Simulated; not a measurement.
U7+, 85 electrons, occupied as [Hg] 6p5. Calculated with a radial shooting solver on a logarithmic mesh with Libxc functionals: Dirac Kohn-Sham, BLYP, spin-unpolarised, spherical densities, finite nucleus; open shells fill j = l - 1/2 first; Fermi nuclear charge, rms radius 5.8571 fm.

Spin-orbit splittings of the eigenvalues, e(l+1/2) - e(l-1/2), with zeta = 2 splitting/(2l+1) and mean radii in bohr:

shell  occ.  splitting (eV)  zeta (eV)  <r> j=l-1/2  <r> j=l+1/2
2p        6            3827       2552      0.04576      0.05599
3p        6           881.8      587.9       0.1382       0.1566
3d       10           179.0      71.58       0.1351       0.1405
4p        6           230.0      153.4       0.3183       0.3548
4d       10           42.33      16.93       0.3515       0.3625
4f       14           11.04      3.154       0.3517       0.3571
5p        6           55.10      36.73       0.6918       0.7685
5d       10           8.383      3.353       0.8537       0.8794
6p        5           12.09      8.060        1.494        1.648

Timing: the calculation behind this needed 0.15 s (wall time) on one thread (processor not recorded).
